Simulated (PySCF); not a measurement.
## Level dependence for tetramethylgermane (SMILES [Ge]([CH3])([CH3])([CH3])[CH3])

Geometry:
| atom | x (Å) | y (Å) | z (Å) |
| --- | --- | --- | --- |
| C1 | -0.008 | -1.198 | -1.546 |
| Ge2 | -0.001 | 0.002 | 0.001 |
| C3 | -0.059 | 1.859 | -0.612 |
| C4 | -1.565 | -0.369 | 1.116 |
| C5 | 1.628 | -0.290 | 1.045 |
| H6 | -0.923 | -1.058 | -2.142 |
| H7 | 0.034 | -2.250 | -1.227 |
| H8 | 0.857 | -1.003 | -2.198 |
| H9 | -0.069 | 2.550 | 0.245 |
| H10 | -0.965 | 2.045 | -1.209 |
| H11 | 0.817 | 2.096 | -1.234 |
| H12 | -2.496 | -0.227 | 0.546 |
| H13 | -1.543 | -1.407 | 1.482 |
| H14 | -1.592 | 0.301 | 1.989 |
| H15 | 1.687 | -1.333 | 1.391 |
| H16 | 2.522 | -0.080 | 0.438 |
| H17 | 1.651 | 0.366 | 1.928 |

Two-component X2C with spin–orbit coupling, PySCF, PBE0-D3(BJ)/def2-SVP geometry. At PBE/pcSseg-1 (x2c-TZVPall-2c with free s on Ge), spin–orbit X2C: σ(Ge, atom 2), ppm = 1468; σ(C1), ppm = 179.6.

Task: How do these values move with PBE0/pcJ-1 (dyall-v2z on Ge), spin–orbit X2C; B3LYP/pcJ-1 (dyall-v2z on Ge), spin–orbit X2C; BHandHLYP/pcJ-1 (dyall-v2z on Ge), spin–orbit X2C; KT2/pcJ-1 (dyall-v2z on Ge), spin–orbit X2C; PBE/pcJ-1 (dyall-v2z on Ge), spin–orbit X2C?

Result: 
| level | σ(Ge, atom 2), ppm | σ(C1), ppm | basis functions |
| --- | --- | --- | --- |
| PBE0/pcJ-1 (dyall-v2z on Ge), spin–orbit X2C | 1548 | 185.8 | 311 |
| B3LYP/pcJ-1 (dyall-v2z on Ge), spin–orbit X2C | 1507 | 180.4 | 311 |
| BHandHLYP/pcJ-1 (dyall-v2z on Ge), spin–orbit X2C | 1589 | 186.5 | 311 |
| KT2/pcJ-1 (dyall-v2z on Ge), spin–orbit X2C | 1546 | 187.1 | 311 |
| PBE/pcJ-1 (dyall-v2z on Ge), spin–orbit X2C | 1478 | 180.4 | 311 |

σ(Ge, atom 2), ppm: from 1468 (PBE/pcSseg-1 (x2c-TZVPall-2c with free s on Ge), spin–orbit X2C) to 1589 (BHandHLYP/pcJ-1 (dyall-v2z on Ge), spin–orbit X2C). σ(C1), ppm: from 179.6 (PBE/pcSseg-1 (x2c-TZVPall-2c with free s on Ge), spin–orbit X2C) to 187.1 (KT2/pcJ-1 (dyall-v2z on Ge), spin–orbit X2C).

Timing: 6 timed runs behind this (inputs of 17 atoms) took 49 s to 4.4 min of wall time each (median 2.9 min), on one thread of Arm Neoverse V1 or Arm Neoverse V2. Of these: KT2/pcJ-1 Ge:dyall-v2z NMR shielding, 1.7 min; PBE/pcJ-1 Ge:dyall-v2z NMR shielding, 1.7 min; PBE0/pcJ-1 Ge:dyall-v2z NMR shielding, 4.1 min; B3LYP/pcJ-1 Ge:dyall-v2z NMR shielding, 4.1 min; BHandHLYP/pcJ-1 Ge:dyall-v2z NMR shielding, 4.4 min. This isn't a like-for-like benchmark. The hosts were shared with other jobs.
